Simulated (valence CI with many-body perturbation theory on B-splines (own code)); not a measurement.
**From CI to CI+MBPT in Fr⁷⁴⁺**

Calculated by valence CI with perturbative core correlation (CI+MBPT): three valence electrons over a frozen Dirac-Fock core [Ne], radial functions for each j: 11 s, 11 p, 9 d, 7 f, 5 g, 2 h, 1 i, with the one-electron correlation potential Σ1, the two-electron term Σ2, the three-electron term Σ3, Breit, model QED; selected CI, second order for the rest (own B-spline code, finite nucleus).

The last digits are not significant, and no measured levels were compared; by estimate large intervals hold to a few tenths of a per cent, small ones and those within an open d or f shell to about a per cent.

Each rung adds one term. CI alone is the Dirac-Coulomb CI over the frozen core; QED comes last and gives the full result, which names the levels. Energies are above (3s^2 3p1/2) J=1/2 on the same rung, in eV.

Levels are named by their leading jj configuration (3d3/2^4 stands for four electrons in 3d with j = 3/2), which in mixed levels can hold well under half, so a name can repeat and another be missing. Letters in brackets count levels of one name in rising energy.

```
                     Level  CI alone    + Σ1    + Σ2    + Σ3  + Breit    Full
        (3s 3p1/2^2) J=1/2     220.9   220.6   220.5   220.5    228.3   220.1
        (3s^2 3p3/2) J=3/2     805.7   806.0   806.2   806.2    797.1   797.6
(3s 3p1/2 3p3/2) J=3/2 [a]     987.5   987.4   987.8   987.8    986.3   978.6
    (3s 3p1/2 3p3/2) J=5/2    1012.0  1012.0  1012.2  1012.2   1009.3  1001.6
(3s 3p1/2 3p3/2) J=3/2 [b]    1034.5  1034.5  1034.5  1034.5   1030.4  1024.3
    (3s 3p1/2 3p3/2) J=1/2    1048.7  1048.7  1048.3  1048.3   1046.9  1039.1
        (3s^2 3d3/2) J=3/2    1100.4  1100.4  1099.8  1099.7   1091.6  1088.4
(3s 3p1/2 3d3/2) J=3/2 [a]    1244.9  1244.6  1244.7  1244.7   1243.9  1233.1
        (3s^2 3d5/2) J=5/2    1263.0  1263.3  1263.0  1262.9   1248.7  1247.6
     (3p1/2^2 3p3/2) J=3/2    1262.9  1262.6  1262.4  1262.4   1264.5  1251.1
    (3s 3p1/2 3d3/2) J=5/2    1273.9  1273.6  1273.5  1273.5   1269.7  1260.0
    (3s 3p1/2 3d3/2) J=1/2    1306.6  1306.3  1305.8  1305.7   1303.5  1293.9
(3s 3p1/2 3d3/2) J=3/2 [b]    1319.3  1319.0  1318.3  1318.2   1317.0  1306.2
(3s 3p1/2 3d5/2) J=5/2 [a]    1449.3  1449.2  1449.0  1449.0   1442.4  1433.2
    (3s 3p1/2 3d5/2) J=7/2    1470.1  1470.0  1469.7  1469.7   1461.4  1452.2
(3s 3p1/2 3d5/2) J=5/2 [b]    1481.5  1481.4  1481.1  1481.0   1473.7  1464.4
    (3s 3p1/2 3d5/2) J=3/2    1485.0  1484.9  1484.4  1484.4   1478.3  1468.9
     (3p1/2^2 3d3/2) J=3/2    1516.6  1516.0  1515.5  1515.5   1520.7  1502.9
     (3p1/2^2 3d5/2) J=5/2    1714.0  1713.6  1712.9  1712.9   1713.6  1696.2
```

(1) How does the ionisation energy move along the ladder, and which term matters most?

Answers

(1) CI alone 10088, + Σ1 10090, + Σ2 10090, + Σ3 10090, + Breit 10071, + QED 10070 eV. The largest step is Breit, -18 eV. NIST lists 10070 ± 90 eV (theoretical).

Timing: the calculation behind this took 96 s (wall time) on one thread of AMD EPYC 7B13 (Zen 3). The host was shared, so the time is rough.
